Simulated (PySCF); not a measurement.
Results of a calculation; reference values are marked as such.
**CH3SZn**

CH3SZn is a small molecule (built as: end group CH2), neutral, doublet. The structure, one conformer, was relaxed in the gas phase by PBE0-D3(BJ)/def2-SVP. No frequency run checks that it is a minimum.

SMILES: [CH2][Zn][SH]

```csv
atom,x (Å),y (Å),z (Å)
S1,0.945,2.165,1.097
Zn2,0.181,0.269,0.331
C3,-0.483,-1.395,-0.316
H4,0.770,2.782,-0.094
H5,-0.559,-2.298,0.304
H6,-0.833,-1.554,-1.345
```

EPR values by unrestricted PBE0, IGLO-III on C S, def2-TZVP-core on Zn, pcH-1 on H (-core: s and p functions uncontracted, three tight s functions added).

Predict g and the largest hyperfine couplings. Where does the spin sit?

g = 1.9996, 2.0028, 2.0029. The spin sits on C3 (111 %, bonded to 1 Zn + 2 H) by Mulliken populations.
| atom | isotope | isotropic (MHz) | dipolar, principal values (MHz) |
| --- | --- | --- | --- |
| C3 | 13C | 79.4 | -72.4, -70.8, 143.1 |
| H6 | 1H | -61.6 | -36.0, 0.2, 35.8 |
| H5 | 1H | -61.5 | -36.0, 0.2, 35.8 |
| Zn2 | 67Zn | -55.0 | -5.7, -1.9, 7.6 |
| S1 | 33S | 0.1 | -3.3, -0.7, 4.0 |
| H4 | 1H | -0.1 | -0.8, -0.6, 1.4 |

How do the isotropic couplings move with BHandHLYP?

C3 79.4 to 104.5 MHz, H6 -61.6 to -63.0 MHz, H5 -61.5 to -62.9 MHz, Zn2 -55.0 to -56.9 MHz.

Hyperfine couplings lack scalar relativity, which matters from Cu on.

The 2 runs behind this took 2.1 min in all, one thread each of Arm Neoverse V1 on a shared host, launched as `OMP_NUM_THREADS=1 python cluster_run.py task.json out`.
